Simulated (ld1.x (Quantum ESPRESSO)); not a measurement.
Varying the TM potential for Np (Z = 93)

Base potential:

Np (Z = 93), norm-conserving Troullier–Martins (Kleinman–Bylander form), made with ld1.x (Quantum ESPRESSO) 7.5 (Wu–Cohen, scalar-relativistic). Core [Rn], reference 5f4 6d1 7s1 7p1. Waves: 7s (bound): rc 2.55 bohr; 7p (bound): rc 3.95 bohr; 6d (bound): rc 2.90 bohr; 5f (bound): rc 1.70 bohr. Local part: all-electron potential smoothed inside 2.15 bohr (lloc = -1). Core correction: none.

Cutoffs, loose and tight: the cutoffs (Ry, on a coarse ladder) from which the occupation-weighted sum of valence levels, in a spherical-Bessel basis at the reference potential, stays within 10 and 1 mRy of its value at 400 Ry. They do not see the model core or the augmentation charge, which bear on the density cutoff. Test errors are all-electron minus pseudo excitation energies from the reference, over the configurations 5f4 6d1 7s2 7p0; 5f4 6d1 7s1 7p0; 5f4 6d1 7s0 7p0; 5f4 6d2 7s1 7p0; 5f4 6d1.5 7s1.5 7p0; 5f4 6d2 7s0 7p0; 5f5 6d0 7s2 7p0. A dash means not determined; rows that change the core or the reference have their own tests. The largest error is taken over the tests solved by every variant that gives reliable tests at all: 5f4 6d1 7s0 7p0; 5f4 6d2 7s0 7p0; 5f4 6d2 7s1 7p0.

A true bound ghost makes a file unfit for plane-wave use even where its test errors are small: the radial tests pick states by their node count and pass the ghost by. Where a test does run into it, the solver fails or the error is huge.

| change | outcome | cutoff, loose | cutoff, tight | bound ghosts | largest test error (meV) |
| --- | --- | --- | --- | --- | --- |
| base | generated | 90 Ry | 110 Ry | s, p | -8.2 |
| all radii scaled by about 0.77 (s 1.96, p 3.04, d 2.22, f 1.30 bohr); local potential all-electron potential smoothed inside 1.66 bohr (lloc = -1) | generated | 140 Ry | 260 Ry | s, p | +171 |
| all radii scaled by about 0.90 (s 2.28, p 3.54, d 2.60, f 1.52 bohr); local potential all-electron potential smoothed inside 1.92 bohr (lloc = -1) | generated | 110 Ry | 120 Ry | s, p | +14 |
| all radii scaled by about 1.12 (s 2.86, p 4.44, d 3.26, f 1.92 bohr); local potential all-electron potential smoothed inside 2.42 bohr (lloc = -1) | generated | 80 Ry | 100 Ry | s, p | -20 |
| all radii scaled by about 1.18 (s 3.00, p 4.66, d 3.42, f 2.00 bohr); local potential all-electron potential smoothed inside 2.54 bohr (lloc = -1) | generated | 80 Ry | 90 Ry | s, p | -25 |
| all radii scaled by about 1.26 (s 3.22, p 5.00, d 3.66, f 2.16 bohr); local potential all-electron potential smoothed inside 2.72 bohr (lloc = -1) | generated | 70 Ry | 80 Ry | s, p | -28 |
| all radii scaled by about 1.32 (s 3.38, p 5.22, d 3.84, f 2.24 bohr); local potential all-electron potential smoothed inside 2.84 bohr (lloc = -1) | generated | 70 Ry | 80 Ry | s, p | -26 |
| all radii scaled by about 1.40 (s 3.58, p 5.54, d 4.06, f 2.38 bohr); local potential all-electron potential smoothed inside 3.02 bohr (lloc = -1) | generated | 70 Ry | 70 Ry | s, p | -21 |

Task: What comes out with this change to the base: all radii scaled by about 0.84 (s 2.14, p 3.30, d 2.42, f 1.42 bohr); local potential all-electron potential smoothed inside 1.80 bohr (lloc = -1)?

Result: outcome: generated; cutoff, loose: 110 Ry; cutoff, tight: 140 Ry; bound ghosts: s, p; largest test error (meV): +53.

Reading the sweep of the scale of all radii (base = 1) (base included, trends over the rows without a ghost): Bound ghosts are found at 0.77, 0.84, 0.9, 1, 1.12, 1.18, 1.26, 1.32, 1.4. Every judged row has one, so this setting neither creates nor removes them.

Timing: 9 timed runs behind this needed 2.5 to 4.3 s of wall time each (median 2.8 s), on one thread (processor not recorded).
